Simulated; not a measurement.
In(AsMe3)H3 (C3H12AsIn), relaxed as a singlet with RKS PBE-D4/def2-SVP, starting from the GFN2-xTB geometry. Force threshold 0.02 eV/Å.

In the def2 sets In takes a core potential; there is no spin–orbit coupling.

Start:

Cartesian coordinates in Å:
```
In 0.765 2.547 0.934
As 0.010 0.044 0.004
C 1.225 -1.454 0.349
C -1.658 -0.719 0.693
C -0.282 -0.203 -1.918
H 0.823 -2.385 -0.054
H 1.372 -1.559 1.425
H 2.193 -1.249 -0.111
H -1.599 -0.794 1.780
H -2.490 -0.059 0.439
H -1.840 -1.709 0.271
H -1.060 0.484 -2.257
H 0.639 0.029 -2.456
H -0.582 -1.228 -2.139
H 2.114 2.770 -0.068
H 1.034 2.105 2.551
H -0.664 3.378 0.557
```

```json
{"step": "1", "energy (eV)": "-69297.5706", "largest force component (eV/Å)": "0.698", "SCF passes": "18"}
{"step": "2", "energy (eV)": "-69297.6642", "largest force component (eV/Å)": "0.410", "SCF passes": "18"}
{"step": "3", "energy (eV)": "-69297.6761", "largest force component (eV/Å)": "0.138", "SCF passes": "18"}
{"step": "4", "energy (eV)": "-69297.6770", "largest force component (eV/Å)": "0.017", "SCF passes": "20"}
```

Force components are those of the run's own axes.

End:

```xyz
17

In    0.767    2.552    0.933
As    0.003    0.016   -0.002
C     1.242   -1.464    0.357
C    -1.674   -0.718    0.706
C    -0.281   -0.190   -1.933
H     0.845   -2.418   -0.043
H     1.391   -1.550    1.450
H     2.218   -1.239   -0.115
H    -1.601   -0.786    1.809
H    -2.504   -0.031    0.450
H    -1.876   -1.722    0.283
H    -1.074    0.512   -2.258
H     0.656    0.067   -2.463
H    -0.577   -1.228   -2.180
H     2.161    2.746   -0.114
H     1.026    2.070    2.600
H    -0.722    3.382    0.519
```

By distances, no bond broke or formed. The bond that changes most is In1–H15, from 1.70 to 1.75 Å (atoms count from 1).

No frequencies were taken in this run, so the end may be a saddle point.

Run time 8 s (4 threads of Arm Neoverse V1 on a shared host).
